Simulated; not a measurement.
Reactions of C₂H₇ClOSi, SMILES `OC[SiH2]CCl`.

Gas-phase electronic energies from the program, PBE0-D4/def2-TZVP geometries. CBS: MP2 limit from def2 TZ/QZ plus the TZ coupled-cluster correction, frozen cores. This one scheme is used for every species. DFT in def2-TZVPP. Elements past krypton have def2 core potentials. For Br, Sb, Se, Te outer-core shells are correlated without core-valence functions, which leaves a few kJ/mol of doubt a bond. Scalar relativity is left out up to krypton. One conformer a species, not always the lowest.

```json
{"reaction": "`OC[SiH2]CCl` → `CO[SiH](C)Cl`", "MP2/CBS(def2) (kcal/mol)": "-74.7", "ωB97X-V (kcal/mol)": "-71.4", "ωB97M-V (kcal/mol)": "-72.1", "PBE-D4 (kcal/mol)": "-67.1"}
{"reaction": "`OC[SiH2]CCl` + `[F][Zn][Br]` → `ClC[SiH2]Br` + `O[CH2][Zn][F]`", "MP2/CBS(def2) (kcal/mol)": "13.8", "ωB97X-V (kcal/mol)": "15.1", "ωB97M-V (kcal/mol)": "14.3", "PBE-D4 (kcal/mol)": "11.1"}
{"reaction": "`OC[SiH2]CCl` → `C[Si](C)(O)Cl`", "MP2/CBS(def2) (kcal/mol)": "-102.3", "ωB97X-V (kcal/mol)": "-95.9", "ωB97M-V (kcal/mol)": "-98.0", "PBE-D4 (kcal/mol)": "-92.5"}
{"reaction": "`OC[SiH2]CCl` + HCl → `OC[SiH2]Cl` + `CCl`", "MP2/CBS(def2) (kcal/mol)": "-26.4", "ωB97X-V (kcal/mol)": "-25.8", "ωB97M-V (kcal/mol)": "-25.6", "PBE-D4 (kcal/mol)": "-24.3"}
{"reaction": "`OC[SiH2]CCl` + H₂Se → `ClC[SiH2][SeH]` + CH₃OH", "MP2/CBS(def2) (kcal/mol)": "-21.2", "ωB97X-V (kcal/mol)": "-18.1", "ωB97M-V (kcal/mol)": "-17.9", "PBE-D4 (kcal/mol)": "-18.0"}
{"reaction": "`OC[SiH2]CCl` + PH₃ → `P[SiH2]CCl` + CH₃OH", "MP2/CBS(def2) (kcal/mol)": "-9.6", "ωB97X-V (kcal/mol)": "-8.1", "ωB97M-V (kcal/mol)": "-7.5", "PBE-D4 (kcal/mol)": "-9.0"}
{"reaction": "`OC[SiH2]CCl` + `C[CH](C)[SbH2]` → `OC[SiH2][SbH2]` + `CC(C)CCl`", "MP2/CBS(def2) (kcal/mol)": "-11.2", "ωB97X-V (kcal/mol)": "-12.0", "ωB97M-V (kcal/mol)": "-11.5", "PBE-D4 (kcal/mol)": "-12.7"}
{"reaction": "`OC[SiH2]CCl` + NH₃ → `N[SiH2]CO` + `CCl`", "MP2/CBS(def2) (kcal/mol)": "-13.7", "ωB97X-V (kcal/mol)": "-13.9", "ωB97M-V (kcal/mol)": "-13.8", "PBE-D4 (kcal/mol)": "-12.1"}
{"reaction": "`OC[SiH2]CCl` + HBr → `ClC[SiH2]Br` + CH₃OH", "MP2/CBS(def2) (kcal/mol)": "-28.0", "ωB97X-V (kcal/mol)": "-25.2", "ωB97M-V (kcal/mol)": "-25.1", "PBE-D4 (kcal/mol)": "-23.5"}
{"reaction": "`OC[SiH2]CCl` + H₂Te → `ClC[SiH2][TeH]` + CH₃OH", "MP2/CBS(def2) (kcal/mol)": "-22.0", "ωB97X-V (kcal/mol)": "-17.4", "ωB97M-V (kcal/mol)": "-17.2", "PBE-D4 (kcal/mol)": "-18.2"}
```

(1) Give the CCSD(T)/CBS values in the same order. (An estimate is asked.)

Largest T1 diagnostic: 0.016, for `O[CH2][Zn][F]`.

Results:

(1) The program gave: -72.2, 15.8, -98.2, -25.3, -19.6, -8.9, -11.4, -13.3, -26.2, -19.6 kcal/mol.

Wall-clock times of runs on species here (2 to 14 atoms): PBE-D4/def2-TZVPP single point (22 runs), 0.25 to 4.5 s each; PBE0-D4/def2-TZVPP single point (22 runs), 0.2 to 5 s each; wB97X-V/def2-TZVPP single point (22 runs), 0.6 to 14 s each; wB97M-V/def2-TZVPP single point (22 runs), 0.8 to 20 s each; PBE0-D4/def2-TZVP vibrational analysis (18 runs), 1.5 s to 5 min each; CCSD(T)/def2-TZVPP single point (20 runs), 0.25 s to 7.9 min each. They ran on 2 to 4 threads of various AMD EPYC, Arm Neoverse and Intel Xeon processors (where recorded). Some hosts were shared, so the times are rough. The program was a development build.
